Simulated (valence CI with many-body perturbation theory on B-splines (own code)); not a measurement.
## Lv¹¹⁰⁺: electric-dipole lines

Calculated by configuration interaction combined with many-body perturbation theory (CI+MBPT): four valence electrons over a frozen Dirac-Fock core [He], radial functions for each j: 11 s, 11 p, 10 d, 8 f, 5 g, 2 h, with the one-electron correlation potential Σ1, the two-electron term Σ2, the three-electron term Σ3, Breit, model QED; selected CI, second order for the rest, scaled by the run's own slope (own B-spline code, finite nucleus).

No measured spectrum was set against this ion. As an estimate, large intervals hold to a few tenths of a per cent, small ones and those within an open d or f shell to about a per cent. Among the levels kept, up to 1700 cm⁻¹ of a level comes from second order outside the variational space, and about a tenth of that is noise between levels of different J, which matters for small intervals. The start configuration was taken from a lighter ion of the sequence.

Lines 151 to 200 of 471 in falling wavelength, among levels below 3482.4 Ry, chosen from the strongest by gf and those to the six lowest levels. Wavelengths and rates use the calculated energies. Electric multipoles are in the length gauge with retardation, E1 and E2 with the static RPA response of the core. Weak lines are less certain than strong ones. Lines between different terms over intervals too small for the method are left out, as are lines whose strength nearly cancels. The highest levels of a list are the least certain.

Levels are named by their leading jj configuration (3d3/2^4 stands for four electrons in 3d with j = 3/2), which in mixed levels can hold well under half, so a name can repeat and another be missing. Letters in brackets count levels of one name in rising energy.

```
λ vac (Å)                   Upper                       Lower   A (s⁻¹)  S (a.u.)
    2.756  (2s^2 2p1/2 4d3/2) J=1         (2p1/2 2p3/2^3) J=1  5.87e+04  1.82e-12
    2.705  (2s 2p1/2^2 3p3/2) J=2      (2s^2 2p1/2 3p1/2) J=1  1.08e+11  5.27e-06
    2.694  (2s 2p1/2^2 3p3/2) J=1      (2s^2 2p1/2 3p1/2) J=1  7.10e+11  2.05e-05
    2.645  (2s^2 2p1/2 3d5/2) J=2         (2s 2p1/2^2 3s) J=1  2.13e+11  9.70e-06
    2.573  (2s 2p1/2^2 3d3/2) J=2         (2s^2 2p1/2 3s) J=1  3.24e+11  1.36e-05
    2.573  (2s 2p1/2^2 3d3/2) J=1         (2s^2 2p1/2 3s) J=1  9.82e+10  2.48e-06
    2.572  (2s 2p1/2^2 3d3/2) J=1         (2s^2 2p1/2 3s) J=0  5.48e+11  1.38e-05
    2.570  (2s^2 2p1/2 4p3/2) J=1            (2s 2p3/2^3) J=1  8.44e+04  2.12e-12
    2.569  (2s^2 2p1/2 4p3/2) J=2            (2s 2p3/2^3) J=1  3.09e+05  1.29e-11
    2.478  (2s^2 2p1/2 4p3/2) J=1            (2s 2p3/2^3) J=2  1.74e+02  3.91e-15
    2.477  (2s^2 2p1/2 4p3/2) J=2            (2s 2p3/2^3) J=2  7.09e+02  2.66e-14
    2.472  (2s 2p1/2^2 3d5/2) J=2      (2s 2p1/2^2 3p1/2) J=1  7.20e+10  2.69e-06
    2.465  (2s^2 2p1/2 3d5/2) J=2      (2s^2 2p1/2 3p1/2) J=1  7.86e+07  2.90e-09
    2.397     (2s^2 2p1/2 3s) J=1       (2p1/2^2 2p3/2^2) J=0  8.34e+05  1.70e-11
    2.338     (2s^2 2p1/2 3s) J=1       (2p1/2^2 2p3/2^2) J=2  1.90e+07  3.60e-10
    2.205  (2s 2p1/2^2 3d5/2) J=2         (2s^2 2p1/2 3s) J=1  2.98e+10  7.89e-07
    2.187     (2s^2 2p1/2 4s) J=1      (2s 2p1/2^2 3d5/2) J=2  4.28e+10  6.63e-07
    2.145  (2s 2p1/2^2 3p1/2) J=1       (2p1/2^2 2p3/2^2) J=0  5.84e+09  8.54e-08
    2.098  (2s 2p1/2^2 3p1/2) J=1       (2p1/2^2 2p3/2^2) J=2  6.70e+09  9.16e-08
    2.087  (2s^2 2p1/2 3p1/2) J=1  (2s 2p1/2 2p3/2^2) J=1 [b]  7.03e+09  9.47e-08
    2.087  (2s^2 2p1/2 3p1/2) J=1  (2s 2p1/2 2p3/2^2) J=1 [a]  6.54e+08  8.81e-09
    2.085  (2s^2 2p1/2 3p1/2) J=1  (2s 2p1/2 2p3/2^2) J=2 [b]  8.45e+09  1.13e-07
    2.074  (2s^2 2p1/2 3p1/2) J=1      (2s 2p1/2 2p3/2^2) J=0  3.12e+09  4.12e-08
    2.040  (2s^2 2p1/2 3p1/2) J=0  (2s 2p1/2 2p3/2^2) J=1 [b]  1.16e+08  4.86e-10
    2.040  (2s^2 2p1/2 3p1/2) J=0  (2s 2p1/2 2p3/2^2) J=1 [a]  2.00e+10  8.38e-08
    2.007  (2s 2p1/2^2 4p1/2) J=1      (2s 2p1/2^2 3d5/2) J=2  6.17e+10  7.39e-07
    2.004  (2s^2 2p1/2 3p1/2) J=1  (2s 2p1/2 2p3/2^2) J=2 [a]  3.03e+07  3.61e-10
    2.004  (2s^2 2p1/2 4p1/2) J=1      (2s^2 2p1/2 3d5/2) J=2  7.63e+07  9.10e-10
    1.983     (2s^2 2p1/2 3s) J=1          (2s^2 2p3/2^2) J=0  8.23e+08  9.51e-09
    1.974     (2s 2p1/2^2 3s) J=1  (2s 2p1/2 2p3/2^2) J=1 [b]  1.39e+08  1.58e-09
    1.973     (2s 2p1/2^2 3s) J=1  (2s 2p1/2 2p3/2^2) J=1 [a]  9.91e+08  1.13e-08
    1.971     (2s 2p1/2^2 3s) J=1  (2s 2p1/2 2p3/2^2) J=2 [b]  3.88e+07  4.41e-10
    1.962     (2s 2p1/2^2 3s) J=1      (2s 2p1/2 2p3/2^2) J=0  2.87e+08  3.21e-09
    1.943     (2s^2 2p1/2 3s) J=1          (2s^2 2p3/2^2) J=2  9.98e+08  1.08e-08
    1.941     (2s 2p1/2^2 3s) J=0  (2s 2p1/2 2p3/2^2) J=1 [b]  2.86e+09  1.03e-08
    1.941     (2s 2p1/2^2 3s) J=0  (2s 2p1/2 2p3/2^2) J=1 [a]  9.36e+08  3.38e-09
    1.917     (2s^2 2p1/2 4s) J=0      (2s 2p1/2^2 3d3/2) J=1  7.73e+10  2.69e-07
    1.916     (2s^2 2p1/2 4s) J=1      (2s 2p1/2^2 3d3/2) J=1  1.14e+10  1.18e-07
    1.915     (2s^2 2p1/2 4s) J=1      (2s 2p1/2^2 3d3/2) J=2  7.47e+10  7.77e-07
    1.899     (2s 2p1/2^2 3s) J=1  (2s 2p1/2 2p3/2^2) J=2 [a]  1.39e+09  1.41e-08
    1.879     (2s 2p1/2^2 4s) J=1      (2s^2 2p1/2 3d5/2) J=2  4.29e+11  4.22e-06
    1.875  (2s^2 2p1/2 4p1/2) J=1      (2s 2p1/2^2 3p3/2) J=1  3.14e+11  3.06e-06
    1.869  (2s^2 2p1/2 4p1/2) J=1      (2s 2p1/2^2 3p3/2) J=2  1.06e+10  1.03e-07
    1.863  (2s^2 2p1/2 4p1/2) J=0      (2s 2p1/2^2 3p3/2) J=1  4.56e+12  1.46e-05
    1.808  (2s 2p1/2^2 3p1/2) J=1          (2s^2 2p3/2^2) J=0  6.40e+07  5.59e-10
    1.782  (2s^2 2p1/2 4p1/2) J=1      (2s^2 2p1/2 3d3/2) J=1  4.72e+13  3.95e-04
    1.777  (2s 2p1/2^2 4p1/2) J=0      (2s 2p1/2^2 3d3/2) J=1  2.79e+14  7.73e-04
    1.776  (2s 2p1/2^2 4p1/2) J=1      (2s 2p1/2^2 3d3/2) J=1  4.67e+13  3.87e-04
    1.776  (2s 2p1/2^2 4p1/2) J=1      (2s 2p1/2^2 3d3/2) J=2  2.31e+14  1.92e-03
    1.775  (2s^2 2p1/2 4p1/2) J=1      (2s^2 2p1/2 3d3/2) J=2  2.32e+14  1.93e-03
```

Run time: the run behind this took 72 s of wall time on one thread of Intel Xeon 6975P-C (Granite Rapids). The host was shared with other jobs, which can slow a run.
